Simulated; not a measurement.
Pa I, configuration [Rn] 5f1.5 6d1.5 7s2 (fractional occupations, a model configuration). Method: scalar-relativistic Kohn-Sham, SCAN, spin-unpolarised, spherical densities, finite nucleus; meta-GGA in the generalised Kohn-Sham scheme; Fermi nuclear charge, rms radius 5.6995 fm; computed with a radial shooting solver on a logarithmic mesh with Libxc functionals.

Normalised radial functions P(r) = r R(r), r in bohr:

| r | 5d | 5f |
|---|---|---|
| 0.002325 | 0.0002 | 0.0000 |
| 0.003201 | 0.0005 | 0.0000 |
| 0.004409 | 0.0012 | 0.0000 |
| 0.006071 | 0.0028 | 0.0000 |
| 0.008294 | 0.0063 | 0.0001 |
| 0.01142 | 0.0141 | 0.0002 |
| 0.01573 | 0.0308 | 0.0005 |
| 0.02166 | 0.0644 | 0.0016 |
| 0.02983 | 0.1267 | 0.0047 |
| 0.04108 | 0.2278 | 0.0131 |
| 0.05657 | 0.3595 | 0.0338 |
| 0.07791 | 0.4652 | 0.0791 |
| 0.1073 | 0.4202 | 0.1629 |
| 0.1478 | 0.1049 | 0.2827 |
| 0.2035 | -0.4008 | 0.3918 |
| 0.2802 | -0.6784 | 0.3868 |
| 0.3859 | -0.3018 | 0.1740 |
| 0.5314 | 0.5677 | -0.2252 |
| 0.7318 | 1.1850 | -0.6339 |
| 1.008 | 1.0769 | -0.8430 |
| 1.377 | 0.5850 | -0.7993 |
| 1.896 | 0.1830 | -0.5911 |
| 2.611 | 0.0312 | -0.3527 |
| 3.596 | 0.0026 | -0.1765 |
| 4.952 | 0.0001 | -0.0744 |
| 6.819 | 0.0000 | -0.0238 |
| 9.391 | 0.0000 | -0.0053 |
| 12.93 | 0.0000 | -0.0007 |

5d: eigenvalue -96.429 eV, 2 radial nodes at r = 0.159, 0.435 bohr, <r> = 0.905 bohr, 90 % of the charge inside 1.32 bohr. 5f: eigenvalue -3.412 eV, 1 radial node at r = 0.449 bohr, <r> = 1.55 bohr, 90 % of the charge inside 2.54 bohr.

Run time: the run behind this took 0.12 s (wall time) on one thread (processor not recorded).
